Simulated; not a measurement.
Reactions of `O[SiH2][O][AlH2]`.

Computed with an electronic-structure code on PBE0-D4/def2-TZVP structures; ΔE is electronic, products minus reactants. CCSD(T)/CBS is the MP2 limit (def2-TZVPP, def2-QZVPP) plus CCSD(T) − MP2 in def2-TZVPP, frozen cores. This one scheme is used for every species, atoms too. Double bonds are as drawn, so ΔE can hold a change between cis and trans. Functionals use def2-TZVPP. B3LYP here is the variant with VWN-RPA as its local correlation; programs differ in this. Open shells (•) are unrestricted, without spin–orbit coupling. Spin–orbit coupling would lower the free atoms: a little for Al, O, Si. For Br, Se outer-core shells are correlated without core-valence functions, so the limit isn't a true one: a few kJ/mol of doubt a bond, and 10 to 20 or more in all where bonds break to atoms. Scalar relativity is left out up to krypton. Each species was taken in one conformer, which may not be the lowest. Close contacts that the SMILES don't draw, and that count in the energies: Al···F 2.08 Å in `C=C(F)[SiH2][O][AlH2]`.

| reaction | ωB97M-V (kcal/mol) | HF/CBS(def2) (kcal/mol) | B2PLYP (kcal/mol) | B3LYP-D4 (kcal/mol) |
| --- | --- | --- | --- | --- |
| `O[SiH2][O][AlH2]` + `CCCCCCl` → `CCC[SiH2]O` + `[AlH2][O]CCCl` | 44.7 | 49.3 | 45.9 | 44.1 |
| `O[SiH2][O][AlH2]` + HBr → `[AlH2][Br]` + `O[SiH2]O` | -1.6 | -0.7 | -0.6 | 0.0 |
| `O[SiH2][O][AlH2]` → `[O][AlH2]`• + `O[SiH2]`• | 142.0 | 112.3 | 139.2 | 136.0 |
| `O[SiH2][O][AlH2]` + H₂ → `[AlH2][O][SiH3]` + H₂O | 22.3 | 20.4 | 22.1 | 22.1 |
| `O[SiH2][O][AlH2]` + `C/N=C/[SeH]` → `C/N=C\[Se][AlH2]` + `O[SiH2]O` | 10.4 | 16.4 | 11.6 | 10.7 |
| `O[SiH2][O][AlH2]` + `C=CF` → `C=C(F)[SiH2][O][AlH2]` + H₂O | 21.6 | 29.9 | 24.5 | 22.7 |
| `O[SiH2][O][AlH2]` → `[OH][AlH2]` + `O[SiH]` | 74.0 | 80.0 | 74.9 | 74.4 |
| `O[SiH2][O][AlH2]` + `O=CN[SiH3]` → `O=C[N]([AlH2])[SiH3]` + `O[SiH2]O` | 16.6 | 21.9 | 18.0 | 17.8 |
| `O[SiH2][O][AlH2]` → Al• + 5 H• + 2 O• + Si• | 746.8 | 554.4 | 737.1 | 741.3 |
| `O[SiH2][O][AlH2]` + H₂S → `[AlH2][O][SiH2]S` + H₂O | 10.4 | 14.6 | 11.5 | 10.4 |

**Question.** Give the CCSD(T)/CBS values in the same order. (Best estimate.)

**Answer.** The program gave: 46.4, -1.6, 144.5, 21.8, 9.0, 20.9, 76.0, 16.4, 750.6, 9.5 kcal/mol.

Largest T1 diagnostic: 0.018, for `[O][AlH2]`•.

Wall times of runs on species here (2 to 17 atoms): PBE0-D4/def2-TZVPP single point (22 runs), 0.05 to 4.7 s each on 2 to 4 threads, plus one NVIDIA H100 GPU for one of the runs; wB97M-V/def2-TZVPP single point (22 runs), 0.15 to 18 s each on 2 to 4 threads, plus one NVIDIA H100 GPU for one of the runs; PBE0-D4/def2-TZVP relaxation (22 runs), 0.15 to 75 s each on 2 to 4 threads, plus one NVIDIA H100 GPU for one of the runs; PBE0-D4/def2-TZVP vibrational analysis (16 runs), 0.15 s to 3.1 min each on 2 to 4 threads. They ran on various AMD EPYC, Arm Neoverse and Intel Xeon processors (where recorded). Some hosts and some GPUs were shared, so the times are rough. The program was a development build.
